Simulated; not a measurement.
Pulling on the In1–H2 bond in H2IIn (SMILES [InH2][I]) (multiplicity 1 held, fragments rigid). Energies count from the point at 1.714 Å.
Geometry at that point (charge 0, multiplicity 1):
```csv
atom,x (Å),y (Å),z (Å)
In,-0.7264,-1.1355,0.1996
H,-0.0696,-2.1741,1.3945
H,-2.1191,-1.2475,-0.7931
I,0.7129,1.1144,-0.1958
```

| level | energy at R = 5.485 Å (kcal/mol) | cost |
|---|---|---|
| R-HF/def2-SVP | 149.41 | - |
| U-HF/def2-SVP | 52.66 | - |
| R-MP2/def2-SVP | 92.62 | - |
| U-MP2/def2-SVP | 64.59 | - |
| R-SCS-MP2/def2-SVP | 82.77 | - |
| U-SCS-MP2/def2-SVP | 66.96 | - |
| R-CCSD/def2-SVP | 75.45 | - |
| U-CCSD/def2-SVP | 67.38 | - |
| R-CCSD(T)/def2-SVP | 60.73 | - |
| U-CCSD(T)/def2-SVP | 67.34 | - |
| R-CCSDT/def2-SVP | 67.99 | - |
| R-CCSDT(Q)/def2-SVP | 67.39 | - |
| CASSCF(2,2)/def2-SVP | 63.88 | - |
| SC-NEVPT2 on CASSCF(2,2)/def2-SVP | 65.73 | ×1 |
| FIC-NEVPT4(SD) on CASSCF(2,2)/def2-SVP | 67.75 | ×1 |
| FIC-MRCISD on CASSCF(2,2)/def2-SVP | 68.12 | - |
| FIC-MRCISD+Q on CASSCF(2,2)/def2-SVP | 68.14 | ×1 |

The rows run from 52.66 (U-HF/def2-SVP) to 149.41 kcal/mol (R-HF/def2-SVP). In def2-SVP the value moves U-HF 52.66, U-MP2 64.59, U-CCSD 67.38, U-CCSD(T) 67.34, a shift of 14.68 from U-HF to U-CCSD(T). At this stretched bond R-CCSD ends too high (75.45) and R-CCSD(T) too low (60.73), against 68.14 kcal/mol from FIC-MRCISD+Q: both are failures of these methods on a closed-shell reference, not the bond's true energy.

R- and RO- levels are restricted; in cc, def2 and unpolarised 6-31G sets they are followed outwards from rest. Unrestricted levels (U-) break spin symmetry where that is lower. Active spaces are followed from a long bond inwards. Levels need not reach the same state.

Correlated levels freeze the cores. Filled d and f shells under p-block atoms count as core.

Doubts at one or more of the structures used: a restricted determinant that unrestricted orbitals would lower (R-HF/def2-SVP, R-MP2/def2-SVP, R-SCS-MP2/def2-SVP, R-CCSD/def2-SVP, R-CCSD(T)/def2-SVP, R-CCSDT/def2-SVP, R-CCSDT(Q)/def2-SVP); a spin-contaminated determinant (U-HF/def2-SVP, U-MP2/def2-SVP, U-SCS-MP2/def2-SVP, U-CCSD/def2-SVP, U-CCSD(T)/def2-SVP); other coupled-cluster roots lie near (R-CCSD/def2-SVP, R-CCSD(T)/def2-SVP, R-CCSDT/def2-SVP, R-CCSDT(Q)/def2-SVP); T1 above 0.05 (R-CCSD/def2-SVP, R-CCSD(T)/def2-SVP, R-CCSDT/def2-SVP, R-CCSDT(Q)/def2-SVP).

The values were computed with an electronic-structure code (Gaussian basis) for Hartree–Fock, density functionals and correlated methods.  In def2 rows elements past Kr take small-core potentials, without spin–orbit coupling.

Costs are rough ratios of core time to FIC-NEVPT4(SD) on CASSCF(2,2)/def2-SVP (about 3 s over the structures, on one shared machine); a dash marks a level with no comparable run of its own.

The program is a first-principles code.
